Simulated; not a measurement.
Born–Oppenheimer molecular dynamics of CH5BrFNSi (10 atoms, charge 0, multiplicity 1). It starts at the highest image of a converged band. Of that band: Neighbouring images differ by up to 2.1 eV, so the band resolves the path poorly. A vibrational analysis at the climbing image gives one clearly imaginary mode, 1454i cm⁻¹: a first-order saddle point.

All numbers below come from an electronic-structure code, RKS PBE0-D4/def2-SVP.

| Property | Result |
| --- | --- |
| ensemble | NVE (velocity Verlet) |
| time step | 0.5 fs |
| steps asked | 200 |
| starting velocities drawn for | 100 K |
| seed | 9841 |

Frames 1 fs apart, positions in Å, forces in eV/Å.

Velocities at 5.0 fs (Å/ps):

```
C 2.81 0.22 1.33
N 2.74 1.64 -3.22
Si 0.93 -0.74 0.95
F -3.34 1.33 1.10
Br -0.46 -0.57 -0.39
H -1.73 -9.94 4.28
H 5.27 1.92 10.74
H 2.91 7.73 9.16
H -3.28 15.46 -1.18
H -1.16 0.27 -10.42
```

```xyz
10
Properties=species:S:1:pos:R:3:forces:R:3 time_fs=5.0 energy_less_start_eV=0.022 T=79
C -1.162 -0.040 -0.533 -0.51 0.08 -0.16
N 0.156 -0.547 -0.266 0.43 -0.25 0.20
Si 1.354 0.077 1.007 -0.40 0.23 0.39
F 0.292 1.057 1.829 0.42 -0.41 -0.35
Br 2.793 1.511 0.014 0.02 0.03 -0.02
H -1.137 0.737 -1.324 -0.05 -0.10 0.13
H -1.835 -0.854 -0.851 -0.02 0.12 -0.03
H -1.565 0.417 0.380 -0.01 0.04 0.01
H 0.586 -0.981 -1.082 0.17 -0.09 0.03
H 0.647 -1.401 0.798 -0.06 0.34 -0.20
10
Properties=species:S:1:pos:R:3:forces:R:3 time_fs=6.0 energy_less_start_eV=0.027 T=74
C -1.160 -0.040 -0.532 -0.59 0.13 0.37
N 0.159 -0.545 -0.269 0.30 -0.11 0.55
Si 1.355 0.076 1.008 -0.39 0.32 0.48
F 0.289 1.058 1.829 0.47 -0.47 -0.40
Br 2.792 1.511 0.013 0.02 0.04 -0.03
H -1.139 0.727 -1.319 -0.03 0.13 -0.08
H -1.830 -0.852 -0.840 -0.15 -0.02 -0.08
H -1.562 0.425 0.389 0.10 -0.09 -0.25
H 0.583 -0.966 -1.084 0.36 -0.28 -0.30
H 0.646 -1.399 0.786 -0.11 0.33 -0.25
10
Properties=species:S:1:pos:R:3:forces:R:3 time_fs=7.0 energy_less_start_eV=0.034 T=68
C -1.158 -0.040 -0.530 -0.62 0.14 0.77
N 0.162 -0.544 -0.272 0.24 -0.07 0.71
Si 1.356 0.075 1.009 -0.33 0.44 0.59
F 0.286 1.059 1.830 0.51 -0.50 -0.45
Br 2.792 1.510 0.013 0.02 0.06 -0.04
H -1.141 0.718 -1.315 -0.01 0.32 -0.28
H -1.827 -0.850 -0.830 -0.25 -0.13 -0.12
H -1.558 0.432 0.396 0.18 -0.18 -0.41
H 0.585 -0.954 -1.088 0.45 -0.36 -0.45
H 0.643 -1.394 0.773 -0.20 0.29 -0.33
10
Properties=species:S:1:pos:R:3:forces:R:3 time_fs=8.0 energy_less_start_eV=0.028 T=73
C -1.156 -0.039 -0.528 -0.62 0.10 0.90
N 0.165 -0.542 -0.274 0.30 -0.18 0.62
Si 1.356 0.075 1.011 -0.22 0.57 0.71
F 0.283 1.060 1.831 0.53 -0.53 -0.49
Br 2.791 1.510 0.013 0.02 0.07 -0.05
H -1.143 0.712 -1.314 0.01 0.41 -0.37
H -1.825 -0.849 -0.822 -0.29 -0.19 -0.13
H -1.552 0.437 0.398 0.19 -0.20 -0.44
H 0.590 -0.945 -1.096 0.41 -0.30 -0.34
H 0.638 -1.386 0.756 -0.32 0.24 -0.42
10
Properties=species:S:1:pos:R:3:forces:R:3 time_fs=9.0 energy_less_start_eV=0.007 T=93
C -1.155 -0.038 -0.525 -0.61 0.03 0.72
N 0.169 -0.541 -0.276 0.44 -0.40 0.33
Si 1.357 0.075 1.012 -0.04 0.70 0.87
F 0.281 1.060 1.831 0.52 -0.53 -0.52
Br 2.791 1.509 0.012 0.02 0.10 -0.07
H -1.146 0.710 -1.316 0.02 0.36 -0.31
H -1.827 -0.849 -0.814 -0.26 -0.15 -0.11
H -1.545 0.440 0.397 0.15 -0.15 -0.31
H 0.599 -0.939 -1.108 0.24 -0.14 -0.04
H 0.631 -1.376 0.735 -0.48 0.17 -0.55
10
Properties=species:S:1:pos:R:3:forces:R:3 time_fs=10.0 energy_less_start_eV=-0.024 T=124
C -1.154 -0.038 -0.521 -0.59 -0.06 0.28
N 0.172 -0.540 -0.278 0.58 -0.66 0.00
Si 1.357 0.075 1.014 0.20 0.84 1.07
F 0.278 1.060 1.831 0.49 -0.51 -0.55
Br 2.790 1.509 0.012 0.02 0.13 -0.11
H -1.148 0.711 -1.321 0.04 0.19 -0.13
H -1.831 -0.852 -0.808 -0.16 -0.05 -0.07
H -1.536 0.443 0.392 0.05 -0.03 -0.08
H 0.611 -0.934 -1.120 0.05 0.04 0.31
H 0.619 -1.364 0.708 -0.68 0.11 -0.71
10
Properties=species:S:1:pos:R:3:forces:R:3 time_fs=11.0 energy_less_start_eV=-0.069 T=168
C -1.154 -0.037 -0.518 -0.56 -0.16 -0.27
N 0.177 -0.539 -0.279 0.65 -0.90 -0.21
Si 1.358 0.075 1.017 0.52 0.96 1.32
F 0.276 1.060 1.831 0.43 -0.47 -0.58
Br 2.790 1.508 0.011 0.02 0.18 -0.15
H -1.149 0.714 -1.327 0.06 -0.04 0.10
H -1.836 -0.854 -0.802 -0.04 0.08 -0.01
H -1.527 0.444 0.387 -0.06 0.10 0.21
H 0.623 -0.929 -1.129 -0.10 0.18 0.54
H 0.600 -1.351 0.675 -0.93 0.07 -0.94
10
Properties=species:S:1:pos:R:3:forces:R:3 time_fs=12.0 energy_less_start_eV=-0.147 T=243
C -1.154 -0.037 -0.514 -0.53 -0.25 -0.72
N 0.181 -0.539 -0.281 0.61 -1.09 -0.23
Si 1.359 0.076 1.019 0.91 1.05 1.63
F 0.275 1.060 1.831 0.35 -0.41 -0.60
Br 2.789 1.508 0.011 0.02 0.25 -0.22
H -1.150 0.717 -1.333 0.09 -0.23 0.30
H -1.842 -0.856 -0.797 0.07 0.19 0.03
H -1.518 0.447 0.384 -0.14 0.21 0.44
H 0.634 -0.923 -1.132 -0.15 0.23 0.58
H 0.572 -1.337 0.633 -1.22 0.06 -1.21
10
Properties=species:S:1:pos:R:3:forces:R:3 time_fs=13.0 energy_less_start_eV=-0.285 T=377
C -1.155 -0.037 -0.511 -0.50 -0.28 -0.91
N 0.186 -0.540 -0.283 0.41 -1.19 -0.10
Si 1.360 0.077 1.023 1.36 1.09 2.00
F 0.273 1.059 1.830 0.23 -0.32 -0.63
Br 2.789 1.507 0.011 0.02 0.33 -0.30
H -1.151 0.717 -1.335 0.11 -0.35 0.42
H -1.847 -0.856 -0.791 0.13 0.24 0.06
H -1.511 0.452 0.385 -0.16 0.24 0.51
H 0.643 -0.914 -1.131 -0.09 0.20 0.39
H 0.533 -1.323 0.579 -1.52 0.04 -1.46
10
Properties=species:S:1:pos:R:3:forces:R:3 time_fs=14.0 energy_less_start_eV=-0.497 T=581
C -1.156 -0.037 -0.509 -0.45 -0.23 -0.78
N 0.192 -0.542 -0.285 0.01 -1.04 -0.02
Si 1.361 0.078 1.027 1.80 1.05 2.38
F 0.272 1.059 1.829 0.10 -0.21 -0.65
Br 2.789 1.507 0.010 0.02 0.43 -0.39
H -1.150 0.715 -1.333 0.13 -0.35 0.42
H -1.851 -0.854 -0.784 0.14 0.22 0.07
H -1.505 0.459 0.391 -0.10 0.16 0.39
H 0.652 -0.903 -1.125 0.06 0.14 0.04
H 0.479 -1.309 0.512 -1.71 -0.16 -1.46
10
Properties=species:S:1:pos:R:3:forces:R:3 time_fs=15.0 energy_less_start_eV=-0.733 T=807
C -1.158 -0.037 -0.508 -0.35 -0.11 -0.41
N 0.197 -0.544 -0.287 -0.60 -0.25 -0.47
Si 1.364 0.080 1.032 2.10 0.87 2.66
F 0.270 1.058 1.827 -0.02 -0.08 -0.65
Br 2.788 1.506 0.009 0.02 0.51 -0.48
H -1.148 0.709 -1.328 0.13 -0.24 0.29
H -1.853 -0.850 -0.777 0.08 0.13 0.05
H -1.500 0.467 0.400 0.00 0.01 0.14
H 0.662 -0.891 -1.120 0.23 0.08 -0.38
H 0.409 -1.296 0.431 -1.59 -0.92 -0.75
10
Properties=species:S:1:pos:R:3:forces:R:3 time_fs=16.0 energy_less_start_eV=-0.873 T=942
C -1.159 -0.037 -0.506 -0.17 0.07 0.02
N 0.202 -0.546 -0.289 -1.24 1.52 -1.73
Si 1.367 0.082 1.037 2.14 0.52 2.75
F 0.269 1.057 1.825 -0.12 0.03 -0.62
Br 2.788 1.506 0.009 0.01 0.57 -0.55
H -1.144 0.701 -1.320 0.09 -0.02 0.05
H -1.855 -0.845 -0.770 -0.01 -0.02 0.01
H -1.495 0.476 0.411 0.11 -0.16 -0.14
H 0.674 -0.878 -1.118 0.33 0.10 -0.68
H 0.324 -1.293 0.343 -1.14 -2.62 0.88
```

Of the whole run (100 fs, mean temperature of the second half 783 K): The conserved energy stayed within 0.98 meV per atom of its start (net change 0.21 meV per atom), so the integration is sound. The kinetic energy rose, since the run started high on the potential surface and went downhill. It ends in pieces (BrFSi + CH5N), so much of that is their flight and rotation, not heat. A run of 0.1 ps of so small a system gives no equilibrium averages. The orbitals stay closed-shell, which can raise the energy where a bond breaks towards radicals; this wasn't checked here.

Time of the run: 4.2 min on 2 threads of AMD EPYC 9R45 96-Core Processor (Zen 5) (shared host), peak memory 0.32 GiB.
